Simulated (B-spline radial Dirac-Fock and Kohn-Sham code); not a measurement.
## EELS cross sections of the Tl O2 (5p1/2) edge

System: the Tl atom in the configuration 1s2 2s2 2p6 3s2 3p6 3d10 4s2 4p6 4d10 4f14 5s2 5p6 5d10 6s2 6p1. Model: the first Born approximation with generalised oscillator strengths from a Dirac-Hartree-Slater potential (longitudinal and transverse terms; continuum final states only, so no white lines or fine structure). Program: an atomic code on a B-spline grid. The edge is taken at 94.60 eV (tabulated value).

Generalised oscillator strength df/dE of the whole subshell in 10⁻³ per eV, against momentum transfer:

```
q (1/a₀)  10 eV above  15 eV above  30 eV above  40 eV above
  0.0400         6.32         5.72         3.73         2.83
  0.0695         6.33         5.74         3.76         2.86
   0.121         6.38         5.81         3.86         2.93
   0.210         6.52         6.02         4.13         3.15
   0.365         6.92         6.62         4.93         3.79
   0.634         7.90         8.13         7.06         5.57
    1.10         9.33         10.6         11.4         9.60
    1.91         7.70         9.57         13.1         12.8
    3.33         2.12         2.70         4.38         4.95
    5.78        0.128        0.161        0.270        0.332
    10.0      0.00244      0.00294      0.00418      0.00460
    17.5     0.000155     0.000226     0.000446     0.000527
    30.3     7.72e-06     9.21e-06     1.40e-05     1.61e-05
```

As q goes to zero the values tend to the optical oscillator strength. At 40 eV above the edge the largest value on this grid is at q = 1.91 per a₀; a free electron at rest would take up the loss of 135 eV at q = 3.15 per a₀, where the Bethe ridge forms once the loss is well above the edge energy.

Values without a named source are computed, but for edge energies of neutral atoms, which are taken from tables.
